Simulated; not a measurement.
Correlation energies from several functionals, in hartree. Species: Ca2+ [Ar]; N3+ [He] 2s2; P12+ [He] 2s1. Calculated with a radial shooting solver on a logarithmic mesh with Libxc functionals: non-relativistic Kohn-Sham, exchange-only PBE, spin-polarised, spherical densities, point nucleus. Every spin shell is full or empty, so the densities are truly spherical. Functionals are evaluated on that one density, not self-consistently.

\begin{tabular}{lrrr}
functional & Ca2+ & N3+ & P12+ \\ \hline
PW92 & -1.5120 & -0.29199 & -0.27201 \\
VWN5 & -1.5190 & -0.29329 & -0.27304 \\
Wigner & -0.94658 & -0.20351 & -0.11747 \\
Chachiyo & -1.4861 & -0.28607 & -0.26858 \\
PBEsol & -0.85738 & -0.12162 & -0.076835 \\
LYP & -0.78856 & -0.12007 & -0.086406 \\
P86 & -0.84159 & -0.11410 & -0.11249 \\
AM05 & -1.3763 & -0.25611 & -0.23821 \\
TPSS & -0.74365 & -0.10030 & -0.056842 \\
SCAN & -0.72399 & -0.099890 & -0.060240 \\
r2SCAN & -0.73126 & -0.10021 & -0.060367 \\
B95 & -0.87833 & -0.12475 & -0.097477 \\
Tao-Mo & -0.68506 & -0.076972 & -0.041241 \\
\end{tabular}

Run times: 3 timed runs behind this took 0.07 to 0.14 s of wall time each, on one thread (processor not recorded).
